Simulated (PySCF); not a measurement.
PySCF input for VOF2, SMILES [F][V](=[O])[F] (connectivity only; charge and spin as stated), neutral, multiplicity 2, PBE/def2-TZVPD. Coordinates come from a B3LYP-D3(BJ)/def2-SVP optimisation. A frequency run showed that this geometry is not a minimum. The spin state was assumed, not searched.

```python
import numpy as np
from pyscf import gto, scf, dft, lo
from pyscf.data import radii
from pyscf.prop.polarizability import uks as pol

mol = gto.M(
    atom='''
    V     0.00000000   -0.00000000    0.04022610
    O     0.00000000    0.00000001    1.59903346
    F     0.00000000    1.54411923   -0.76208157
    F     0.00000000   -1.54411923   -0.76208155
    ''',
    basis='def2-TZVPD',
    charge=0,
    spin=1,
    max_memory=1600,
    verbose=4,
)
mf = dft.UKS(mol, xc='pbe').density_fit(auxbasis='def2-universal-jkfit')
mf.grids.level = 3
mf.conv_tol = 1e-10
mf.max_cycle = 100
mf.kernel()
fine, coarse = mf.grids, dft.Grids(mol).set(level=1).build(with_non0tab=True)
for _ in range(3):  # follow internal instabilities
    mf.grids = coarse
    mo, _, stable, _ = mf.stability(return_status=True, nroots=4)
    mf.grids = fine
    if stable:
        break
    mf.kernel(mf.make_rdm1(mo, mf.mo_occ))
mf.analyze()

dm = mf.make_rdm1()
dma, dmb = (dm[0], dm[1]) if dm.ndim == 3 else (dm / 2, dm / 2)
S, Zs, sl = mol.intor('int1e_ovlp'), mol.atom_charges(), mol.aoslice_by_atom()[:, 2:]
def atom_sum(d, blocks=sl):
    return np.array([d[p0:p1].sum() for p0, p1 in blocks])
pop = {'Mulliken': (atom_sum(np.diag(dma @ S)), atom_sum(np.diag(dmb @ S)))}
for name, c in (('lowdin', lo.orth_ao(mol, 'lowdin', pre_orth_ao=None)), ('meta_lowdin', lo.orth_ao(mol, 'meta_lowdin'))):
    c = S @ c
    pop[name] = (atom_sum(np.diag(c.T @ dma @ c)), atom_sum(np.diag(c.T @ dmb @ c)))

for name, (a, b) in pop.items():
    print(name, 'charges', (Zs - a - b).round(4), 'spin', (a - b).round(4))
PS, RS = (dma + dmb) @ S, (dma - dmb) @ S
mayer = np.array([[(PS[a:b, c:d] * PS[c:d, a:b].T + RS[a:b, c:d] * RS[c:d, a:b].T).sum() for c, d in sl] for a, b in sl])
c = S @ lo.orth_ao(mol, 'lowdin', pre_orth_ao=None)
wa, wb = c.T @ dma @ c, c.T @ dmb @ c
wiberg = np.array([[2 * (wa[a:b, e:f]**2 + wb[a:b, e:f]**2).sum() for e, f in sl] for a, b in sl])
for i in range(mol.natm):
    for j in range(i):
        if max(mayer[i, j], wiberg[i, j]) > 0.1:
            print(f'bond order {mol.atom_symbol(j)}{j + 1}-{mol.atom_symbol(i)}{i + 1}: Mayer {mayer[i, j]:.3f}, Wiberg (Lowdin) {wiberg[i, j]:.3f}')
# multipoles about the centre of nuclear charge
Zn = np.array([gto.charge(mol.atom_pure_symbol(i)) for i in range(mol.natm)])
O = Zn @ mol.atom_coords() / Zn.sum()
R = mol.atom_coords() - O
with mol.with_common_orig(O):
    r, rr = mol.intor('int1e_r'), mol.intor('int1e_rr').reshape(3, 3, mol.nao, mol.nao)
dip = (Zs @ R - np.einsum('xij,ij->x', r, dma + dmb)) * 2.541746473
q2 = np.einsum('a,ax,ay->xy', Zs, R, R) - np.einsum('xyij,ij->xy', rr, dma + dmb)
quad = (1.5 * q2 - 0.5 * np.trace(q2) * np.eye(3)) * 1.3450342
print('dipole / D', dip.round(4), 'traceless quadrupole (Buckingham) / D A', quad.round(4))
# charges fitted to the electrostatic potential on shells of 1.4 to 2.0 van der Waals radii
rv = radii.VDW[Zn]
leb = dft.LebedevGrid.MakeAngularGrid(50)[:, :3]
pts = np.vstack([p for s in (1.4, 1.6, 1.8, 2.0) for i in range(mol.natm) for p in [mol.atom_coord(i) + s * rv[i] * leb]
                 for p in [p[(np.linalg.norm(p[:, None] - mol.atom_coords(), axis=2) >= s * rv - 1e-6).all(1)]]])
A = 1 / np.linalg.norm(pts[:, None] - mol.atom_coords(), axis=2)
V = A @ Zs - np.hstack([np.einsum('gij,ij->g', mol.intor('int1e_grids', grids=p), dma + dmb) for p in np.array_split(pts, 40)])
n = mol.natm
esp = np.linalg.solve(np.block([[A.T @ A, np.ones((n, 1))], [np.ones((1, n)), np.zeros((1, 1))]]), np.r_[A.T @ V, mol.charge])[:n]
print('ESP charges', esp.round(4))
p = pol.Polarizability(mf)
p.max_cycle_cphf = 60
try:
    alpha = p.polarizability()
except RuntimeError as err:
    print('polarisability failed:', err)
```

Log of the run:

```
PySCF version 2.14.0

[INPUT] verbose = 4
[INPUT] num. atoms = 4
[INPUT] num. electrons = 49
[INPUT] charge = 0
[INPUT] spin (= nelec alpha-beta = 2S) = 1
[INPUT] symmetry False subgroup None
[INPUT] Mole.unit = angstrom
[INPUT] Symbol           X                Y                Z      unit          X                Y                Z       unit  Magmom
[INPUT]  1 V      0.000000000000   0.000000000000   0.040226100000 AA    0.000000000000   0.000000000000   0.076016312059 Bohr   0.0
[INPUT]  2 O      0.000000000000   0.000000010000   1.599033460000 AA    0.000000000000   0.000000018897   3.021735303416 Bohr   0.0
[INPUT]  3 F      0.000000000000   1.544119230000  -0.762081570000 AA    0.000000000000   2.917962448374  -1.440125451879 Bohr   0.0
[INPUT]  4 F      0.000000000000  -1.544119230000  -0.762081550000 AA    0.000000000000  -2.917962448374  -1.440125414084 Bohr   0.0

nuclear repulsion = 229.252726717329
number of shells = 58
number of NR pGTOs = 260
number of NR cGTOs = 168
basis = def2-TZVPD
ecp = {}


[settings echo left out]
init E= -1218.63879905106
  alpha nocc = 25  HOMO = -0.285442585270271  LUMO = -0.283102419010623
  beta  nocc = 24  HOMO = -0.487664766624734  LUMO = -0.285442585270273

WARN: HOMO -0.285442585270271 >= LUMO -0.285442585270273

cycle= 1 E= -1218.48500976646  delta_E= 0.154  |g|= 0.843  |ddm|= 2.76
  alpha nocc = 25  HOMO = -0.176403110516441  LUMO = -0.154709641231809
  beta  nocc = 24  HOMO = -0.16937899434999  LUMO = -0.166216421841635
  HOMO = -0.16937899435  LUMO = -0.166216421842  gap/eV = 0.08606
cycle= 2 E= -1209.89078764196  delta_E= 8.59  |g|= 5.14  |ddm|= 1.93
  alpha nocc = 25  HOMO = -0.109934346792582  LUMO = -0.0245064367853519
  beta  nocc = 24  HOMO = -0.220480276163823  LUMO = -0.0988672343142483
  HOMO = -0.109934346793  LUMO = -0.0988672343142  gap/eV = 0.30115
cycle= 3 E= -1218.47339270783  delta_E= -8.58  |g|= 0.864  |ddm|= 1.79
  alpha nocc = 25  HOMO = -0.233936811239874  LUMO = -0.187525287228145
  beta  nocc = 24  HOMO = -0.330316517184141  LUMO = -0.206776981774171
  HOMO = -0.23393681124  LUMO = -0.206776981774  gap/eV = 0.73906
cycle= 4 E= -1218.65344884375  delta_E= -0.18  |g|= 0.497  |ddm|= 0.629
  alpha nocc = 25  HOMO = -0.229726792821666  LUMO = -0.17723327428398
  beta  nocc = 24  HOMO = -0.342684862400746  LUMO = -0.188482514398761
  HOMO = -0.229726792822  LUMO = -0.188482514399  gap/eV = 1.12231
cycle= 5 E= -1218.71466473923  delta_E= -0.0612  |g|= 0.195  |ddm|= 0.226
  alpha nocc = 25  HOMO = -0.223004752779634  LUMO = -0.17118464055051
  beta  nocc = 24  HOMO = -0.326088680907103  LUMO = -0.173461899838098
  HOMO = -0.22300475278  LUMO = -0.173461899838  gap/eV = 1.34813
cycle= 6 E= -1218.72746992568  delta_E= -0.0128  |g|= 0.0721  |ddm|= 0.119
  alpha nocc = 25  HOMO = -0.226814287194824  LUMO = -0.165374825927277
  beta  nocc = 24  HOMO = -0.330485612441732  LUMO = -0.173999241528498
  HOMO = -0.226814287195  LUMO = -0.173999241528  gap/eV = 1.43717
cycle= 7 E= -1218.72926293095  delta_E= -0.00179  |g|= 0.0148  |ddm|= 0.0424
  alpha nocc = 25  HOMO = -0.228224115852606  LUMO = -0.165441665881731
  beta  nocc = 24  HOMO = -0.330507374934627  LUMO = -0.17562578741729
  HOMO = -0.228224115853  LUMO = -0.175625787417  gap/eV = 1.43127
cycle= 8 E= -1218.72933236697  delta_E= -6.94e-05  |g|= 0.00398  |ddm|= 0.00723
  alpha nocc = 25  HOMO = -0.228456550972729  LUMO = -0.16549221561712
  beta  nocc = 24  HOMO = -0.330343163900805  LUMO = -0.175879771881008
  HOMO = -0.228456550973  LUMO = -0.175879771881  gap/eV = 1.43069
cycle= 9 E= -1218.72933622011  delta_E= -3.85e-06  |g|= 0.00224  |ddm|= 0.0024
  alpha nocc = 25  HOMO = -0.228241416911042  LUMO = -0.165387691377709
  beta  nocc = 24  HOMO = -0.330358204214562  LUMO = -0.17559250025127
  HOMO = -0.228241416911  LUMO = -0.175592500251  gap/eV = 1.43265
cycle= 10 E= -1218.72933791515  delta_E= -1.7e-06  |g|= 0.000132  |ddm|= 0.000959
  alpha nocc = 25  HOMO = -0.228232776413587  LUMO = -0.165360966707326
  beta  nocc = 24  HOMO = -0.330370695994646  LUMO = -0.175573839634927
  HOMO = -0.228232776414  LUMO = -0.175573839635  gap/eV = 1.43292
cycle= 11 E= -1218.72933794734  delta_E= -3.22e-08  |g|= 8.8e-05  |ddm|= 0.000292
  alpha nocc = 25  HOMO = -0.228242803683308  LUMO = -0.165362970394389
  beta  nocc = 24  HOMO = -0.330380029612333  LUMO = -0.175571815839915
  HOMO = -0.228242803683  LUMO = -0.17557181584  gap/eV = 1.43325
cycle= 12 E= -1218.72933795411  delta_E= -6.77e-09  |g|= 4.28e-05  |ddm|= 0.00014
  alpha nocc = 25  HOMO = -0.228241682320125  LUMO = -0.165359928699549
  beta  nocc = 24  HOMO = -0.330382639361412  LUMO = -0.175567326073294
  HOMO = -0.22824168232  LUMO = -0.175567326073  gap/eV = 1.43334
cycle= 13 E= -1218.72933795493  delta_E= -8.22e-10  |g|= 7.31e-06  |ddm|= 3.44e-05
  alpha nocc = 25  HOMO = -0.228241677737237  LUMO = -0.165359609628285
  beta  nocc = 24  HOMO = -0.330382770774601  LUMO = -0.175566996857356
[...]
pop of  0 V 4s        0.23006 | 0.08261
pop of  0 V 5s        0.00602 | 0.00043
pop of  0 V 6s        0.00050 | 0.00040
pop of  0 V 2px       0.99998 | 0.99998
pop of  0 V 2py       0.99998 | 0.99998
pop of  0 V 2pz       0.99998 | 0.99998
pop of  0 V 3px       0.99987 | 0.99977
pop of  0 V 3py       0.99954 | 0.99961
pop of  0 V 3pz       0.99929 | 0.99929
pop of  0 V 4px       0.00328 | 0.00205
pop of  0 V 4py       0.00171 | 0.00145
pop of  0 V 4pz       0.00114 | 0.00091
pop of  0 V 5px       0.00109 | 0.00093
pop of  0 V 5py       0.00173 | 0.00153
pop of  0 V 5pz       0.00088 | 0.00080
pop of  0 V 6px       0.00028 | 0.00020
pop of  0 V 6py       0.00014 | 0.00014
pop of  0 V 6pz       0.00013 | 0.00013
pop of  0 V 3dxy      0.15712 | 0.13796
pop of  0 V 3dyz      0.35193 | 0.32155
pop of  0 V 3dz^2     0.46400 | 0.34593
pop of  0 V 3dxz      0.32991 | 0.28338
pop of  0 V 3dx2-y2    0.81000 | 0.12865
pop of  0 V 4dxy      0.00000 | 0.00001
pop of  0 V 4dyz      0.00117 | 0.00097
pop of  0 V 4dz^2     0.00373 | 0.00314
pop of  0 V 4dxz      0.00055 | 0.00056
pop of  0 V 4dx2-y2    0.00169 | 0.00093
pop of  0 V 5dxy      0.00011 | 0.00009
pop of  0 V 5dyz      0.00035 | 0.00039
pop of  0 V 5dz^2     0.00018 | 0.00019
pop of  0 V 5dxz      0.00024 | 0.00018
pop of  0 V 5dx2-y2    0.00009 | 0.00009
pop of  0 V 6dxy      0.00012 | 0.00010
pop of  0 V 6dyz      0.00021 | 0.00019
pop of  0 V 6dz^2     0.00016 | 0.00014
pop of  0 V 6dxz      0.00012 | 0.00009
pop of  0 V 6dx2-y2    0.00047 | 0.00012
pop of  0 V 4f-3      0.00019 | 0.00020
pop of  0 V 4f-2      0.00019 | 0.00019
pop of  0 V 4f-1      0.00087 | 0.00085
pop of  0 V 4f+0      0.00049 | 0.00047
pop of  0 V 4f+1      0.00039 | 0.00041
pop of  0 V 4f+2      0.00024 | 0.00024
pop of  0 V 4f+3      0.00025 | 0.00027
pop of  1 O 1s        0.99997 | 0.99997
pop of  1 O 2s        0.93339 | 0.93286
pop of  1 O 3s        0.00191 | 0.00177
pop of  1 O 4s        0.00012 | 0.00003
pop of  1 O 5s        0.00046 | 0.00026
pop of  1 O 6s        0.00021 | 0.00012
pop of  1 O 2px       0.69697 | 0.74146
pop of  1 O 2py       0.78675 | 0.81111
pop of  1 O 2pz       0.73880 | 0.73231
pop of  1 O 3px       0.00076 | 0.00060
pop of  1 O 3py       0.00129 | 0.00117
pop of  1 O 3pz       0.00228 | 0.00031
pop of  1 O 4px       0.00003 | 0.00002
pop of  1 O 4py       0.00005 | 0.00004
pop of  1 O 4pz       0.00048 | 0.00044
pop of  1 O 5px       0.00001 | 0.00002
pop of  1 O 5py       0.00011 | 0.00011
pop of  1 O 5pz       0.00011 | 0.00006
pop of  1 O 3dxy      0.00000 | 0.00000
pop of  1 O 3dyz      0.00152 | 0.00153
pop of  1 O 3dz^2     0.00139 | 0.00140
pop of  1 O 3dxz      0.00165 | 0.00157
pop of  1 O 3dx2-y2    0.00003 | 0.00002
pop of  1 O 4dxy      0.00003 | 0.00003
pop of  1 O 4dyz      0.00036 | 0.00034
pop of  1 O 4dz^2     0.00032 | 0.00020
pop of  1 O 4dxz      0.00050 | 0.00037
pop of  1 O 4dx2-y2    0.00010 | 0.00006
pop of  1 O 5dxy      0.00003 | 0.00003
pop of  1 O 5dyz      0.00019 | 0.00017
pop of  1 O 5dz^2     0.00026 | 0.00012
pop of  1 O 5dxz      0.00032 | 0.00021
pop of  1 O 5dx2-y2    0.00016 | 0.00008
pop of  1 O 4f-3      0.00000 | 0.00000
pop of  1 O 4f-2      0.00000 | 0.00000
pop of  1 O 4f-1      0.00004 | 0.00004
pop of  1 O 4f+0      0.00005 | 0.00005
pop of  1 O 4f+1      0.00004 | 0.00003
pop of  1 O 4f+2      0.00000 | 0.00000
pop of  1 O 4f+3      0.00000 | 0.00000
pop of  2 F 1s        0.99998 | 0.99998
pop of  2 F 2s        0.96193 | 0.96141
pop of  2 F 3s        0.00155 | 0.00115
pop of  2 F 4s        0.00008 | 0.00007
pop of  2 F 5s        0.00019 | 0.00005
pop of  2 F 6s        0.00017 | 0.00005
pop of  2 F 2px       0.89974 | 0.91186
pop of  2 F 2py       0.91476 | 0.90947
pop of  2 F 2pz       0.94056 | 0.93464
pop of  2 F 3px       0.00135 | 0.00114
pop of  2 F 3py       0.00194 | 0.00087
pop of  2 F 3pz       0.00169 | 0.00113
pop of  2 F 4px       0.00010 | 0.00009
pop of  2 F 4py       0.00025 | 0.00022
pop of  2 F 4pz       0.00011 | 0.00010
pop of  2 F 5px       0.00010 | 0.00012
pop of  2 F 5py       0.00027 | 0.00021
pop of  2 F 5pz       0.00025 | 0.00021
pop of  2 F 3dxy      0.00066 | 0.00064
pop of  2 F 3dyz      0.00071 | 0.00072
pop of  2 F 3dz^2     0.00038 | 0.00037
pop of  2 F 3dxz      0.00016 | 0.00015
pop of  2 F 3dx2-y2    0.00055 | 0.00057
pop of  2 F 4dxy      0.00041 | 0.00034
pop of  2 F 4dyz      0.00026 | 0.00023
pop of  2 F 4dz^2     0.00020 | 0.00018
pop of  2 F 4dxz      0.00010 | 0.00008
pop of  2 F 4dx2-y2    0.00023 | 0.00019
pop of  2 F 5dxy      0.00034 | 0.00025
pop of  2 F 5dyz      0.00011 | 0.00008
pop of  2 F 5dz^2     0.00018 | 0.00015
pop of  2 F 5dxz      0.00008 | 0.00006
pop of  2 F 5dx2-y2    0.00017 | 0.00011
pop of  2 F 4f-3      0.00000 | 0.00000
pop of  2 F 4f-2      0.00000 | 0.00000
pop of  2 F 4f-1      0.00001 | 0.00001
pop of  2 F 4f+0      0.00000 | 0.00000
pop of  2 F 4f+1      0.00000 | 0.00000
pop of  2 F 4f+2      0.00001 | 0.00001
pop of  2 F 4f+3      0.00000 | 0.00000
pop of  3 F 1s        0.99998 | 0.99998
pop of  3 F 2s        0.96193 | 0.96141
pop of  3 F 3s        0.00155 | 0.00115
pop of  3 F 4s        0.00008 | 0.00007
pop of  3 F 5s        0.00019 | 0.00005
pop of  3 F 6s        0.00017 | 0.00005
pop of  3 F 2px       0.89975 | 0.91186
pop of  3 F 2py       0.91477 | 0.90947
pop of  3 F 2pz       0.94056 | 0.93464
pop of  3 F 3px       0.00135 | 0.00114
pop of  3 F 3py       0.00194 | 0.00087
pop of  3 F 3pz       0.00169 | 0.00113
pop of  3 F 4px       0.00010 | 0.00009
pop of  3 F 4py       0.00025 | 0.00022
pop of  3 F 4pz       0.00011 | 0.00010
pop of  3 F 5px       0.00010 | 0.00012
pop of  3 F 5py       0.00027 | 0.00021
pop of  3 F 5pz       0.00025 | 0.00021
pop of  3 F 3dxy      0.00066 | 0.00064
pop of  3 F 3dyz      0.00071 | 0.00072
pop of  3 F 3dz^2     0.00038 | 0.00037
pop of  3 F 3dxz      0.00016 | 0.00015
pop of  3 F 3dx2-y2    0.00055 | 0.00057
pop of  3 F 4dxy      0.00041 | 0.00034
pop of  3 F 4dyz      0.00026 | 0.00023
pop of  3 F 4dz^2     0.00020 | 0.00018
pop of  3 F 4dxz      0.00010 | 0.00008
pop of  3 F 4dx2-y2    0.00023 | 0.00019
pop of  3 F 5dxy      0.00034 | 0.00025
pop of  3 F 5dyz      0.00011 | 0.00008
pop of  3 F 5dz^2     0.00018 | 0.00015
pop of  3 F 5dxz      0.00008 | 0.00006
pop of  3 F 5dx2-y2    0.00017 | 0.00011
pop of  3 F 4f-3      0.00000 | 0.00000
pop of  3 F 4f-2      0.00000 | 0.00000
pop of  3 F 4f-1      0.00001 | 0.00001
pop of  3 F 4f+0      0.00000 | 0.00000
pop of  3 F 4f+1      0.00000 | 0.00000
pop of  3 F 4f+2      0.00001 | 0.00001
pop of  3 F 4f+3      0.00000 | 0.00000
In total            25.00000 | 24.00000
 [note: PySCF takes these on meta-Lowdin orbitals]
 ** Mulliken atomic charges   ( Nelec_alpha | Nelec_beta ) **
charge of  0V =      1.31262  (    11.37011     10.31727 )
charge of  1O =     -0.39957  (     4.17068      4.22889 )
charge of  2F =     -0.45651  (     4.72960      4.72691 )
charge of  3F =     -0.45653  (     4.72961      4.72692 )
Dipole moment(X, Y, Z, Debye):  0.00000,  0.00011, -0.56420
Mulliken charges [ 1.7462 -0.5993 -0.5734 -0.5734] spin [ 1.0285 -0.0433  0.0074  0.0074]
lowdin charges [ 1.0384 -0.3162 -0.3611 -0.3611] spin [ 0.9666 -0.0182  0.0258  0.0258]
meta_lowdin charges [ 1.3126 -0.3996 -0.4565 -0.4565] spin [ 1.0528 -0.0582  0.0027  0.0027]
bond order V1-O2: Mayer 2.061, Wiberg (Lowdin) 3.058
bond order V1-F3: Mayer 0.688, Wiberg (Lowdin) 1.599
bond order O2-F3: Mayer 0.128, Wiberg (Lowdin) 0.225
bond order V1-F4: Mayer 0.688, Wiberg (Lowdin) 1.599
bond order O2-F4: Mayer 0.128, Wiberg (Lowdin) 0.225
bond order F3-F4: Mayer 0.038, Wiberg (Lowdin) 0.102
dipole / D [ 0.000e+00  1.000e-04 -5.642e-01] traceless quadrupole (Buckingham) / D A [[ 6.7605e+00 -0.0000e+00 -0.0000e+00]
 [-0.0000e+00 -4.0364e+00 -1.0000e-04]
 [-0.0000e+00 -1.0000e-04 -2.7241e+00]]
ESP charges [ 0.9895 -0.383  -0.3032 -0.3033]
Isotropic polarizability 36.2354510219
Polarizability anisotropy 9.65141934973
```

Self-consistency was reached.
